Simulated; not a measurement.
Reaction (ligand exchange at a Zn–C bond): `C[CH2][Zn][CH2]C` + NH₃ → `C[CH2][Zn][NH2]` + `CC`

Program: an electronic-structure code. Geometries: PBE0-D4/def2-TZVP. ΔE: electronic, gas phase. CBS: MP2 limit from def2 TZ/QZ plus the TZ coupled-cluster correction, frozen cores. This one scheme is used for every species. Functionals use def2-TZVPP. Scalar relativity is left out up to krypton. Each species was taken in one conformer, which may not be the lowest.

`C[CH2][Zn][CH2]C`:

```xyz
15

C    -1.862   -1.369   -1.381
C    -0.339   -1.486   -1.430
Zn    0.635   -0.281   -0.234
C     1.607    0.926    0.963
C     0.736    1.867    1.795
H    -2.204   -0.366   -1.651
H    -2.350   -2.068   -2.071
H    -2.257   -1.581   -0.383
H     0.017   -1.306   -2.451
H    -0.035   -2.513   -1.193
H     2.311    1.507    0.356
H     2.231    0.313    1.624
H     0.047    1.320    2.444
H     1.335    2.516    2.444
H     0.126    2.522    1.167
```

NH₃:

Z-matrix (Å, degrees):
```
N
H 1 1.013
H 1 1.013 2 107.1
H 1 1.013 2 107.1 3 -114.5
```

`C[CH2][Zn][NH2]`:

Cartesian coordinates in Å:
```
C -0.345 1.654 -0.684
C -0.562 0.753 0.530
Zn 0.219 -1.019 0.408
N 0.909 -2.706 0.404
H -0.768 1.222 -1.594
H -0.810 2.636 -0.549
H 0.717 1.827 -0.879
H -1.634 0.629 0.721
H -0.160 1.230 1.431
H 1.910 -2.830 0.437
H 0.525 -3.395 -0.226
```

`CC`:

Z-matrix (Å, degrees):
```
C
C 1 1.519
H 1 1.093 2 111.4
H 1 1.093 2 111.4 3 120.0
H 1 1.093 2 111.4 3 -120.0
H 2 1.093 1 111.4 3 180.0
H 2 1.093 1 111.4 3 -60.0
H 2 1.093 1 111.4 3 60.0
```

```csv
level,ΔE (kJ/mol)
BHLYP,-58.5
SCS-MP2/def2-QZVPP,-56.2
```

Problem. What does CCSD(T)/CBS give? (An estimate is asked.)

Solution. Computed: -52.5 kJ/mol. The listed levels differ from it by -6.0, -3.7 kJ/mol.

Largest T1 diagnostic among the species: 0.014.

Leaving LDA and LC-ωPBE aside and taking each functional with its dispersion term where it has one, the values, not all of them listed here, spread over 10.8 kJ/mol, from CAM-B3LYP-D4 to revPBE-D4. From BLYP to BHLYP (50 % exact exchange), in def2-TZVPP and without D4, ΔE moves by −3.0 kJ/mol.

CCSD(T)/CBS has its own doubt, a few kJ/mol, so smaller differences from it don't rank the levels.

Wall-clock times of runs on species here (4 to 15 atoms): revPBE-D4/def2-TZVPP single point (4 runs), 0.56 to 3.1 s each on 2 to 4 threads, plus one NVIDIA H100 GPU for one of the runs; CAM-B3LYP-D4/def2-TZVPP single point (4 runs), 0.56 to 4.7 s each on 2 to 4 threads, plus one NVIDIA H100 GPU for one of the runs; CCSD(T)/def2-TZVPP single point (2 runs), 1.6 to 6 s each on 2 threads; CCSD(T)/def2-QZVPP single point (2 runs), 10 s to 4.8 min each on 2 threads. They ran on AMD EPYC 7R13 or Arm Neoverse V1 (where recorded). Some hosts and some GPUs were shared, so the times are rough. The program was a development build.
